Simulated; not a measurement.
# Abstraction of Cl: SiH2(CH3)Cl + BCl2 → SiH2(CH3) + BCl3

Species: SiH2(CH3)Cl ((chlorosilyl)methane), singlet; BCl2 `Cl[B]Cl`, doublet; SiH2(CH3), doublet; BCl3 (boron trichloride) `ClB(Cl)Cl`, singlet. A radical takes Cl: the energy is the difference in strength between the Si–Cl bond broken and the B–Cl bond made.

Shapes, held fixed at every level: PBE0-D4/def2-TZVP. Programs: an electronic-structure code. The zero-point and thermal change to 298 K, harmonic and unscaled (PBE0-D4/def2-TZVP), is -1.9 kJ/mol.

```tsv
level	kind	ΔH(298 K) (kJ/mol)	less CCSD(T)/CBS estimate	core time (sum over the molecules)
MP2/def2-SVP	perturbation theory	-57.2	-34.1	–
MP2/def2-TZVPP	perturbation theory	-31.9	-8.8	–
PBE-D4/def2-TZVPP	GGA	-35.4	-12.3	17 s
BHLYP-D4/def2-TZVPP	global hybrid	-21.6	+1.5	21 s
PBE0-D4/def2-TZVPP	global hybrid	-31.2	-8.1	20 s
wB97X-V/def2-TZVPP	range-separated hybrid	-25.6	-2.5	52 s
B2PLYP/def2-TZVPP	double hybrid	-26.1	-3.0	30 s
CCSD(T)/CBS estimate	coupled cluster or CI	-23.1	0.0	5.2 min
```

The highest level, CCSD(T)/CBS estimate, gives ΔH(298 K) = -23.1 kJ/mol; the levels span -57.2 to -21.6. The column of differences is taken from that level and isn't an error. No measured value is set beside it here. Open shells run unrestricted. The CBS estimate extrapolates MP2 from def2-TZVPP and def2-QZVPP and adds CCSD(T) − MP2 in the triple-zeta set, cores frozen. Core time is wall time times threads, on shared x86 and Arm servers, and rough.

Timing: 32 of the runs behind this (inputs of 3 to 8 atoms) took 0.55 to 74 s of wall time each (median 3.3 s), on 2 to 4 threads of Arm Neoverse V1 (where recorded). Of these: CCSD(T)/def2-SVP single point (4 runs), 0.55 to 2 s each; PBE0-D4/def2-TZVP vibrational analysis (4 runs), 9 to 74 s each. The times give a sense of scale, and aren't a controlled comparison. Some hosts were shared with other jobs. The program was a development build.
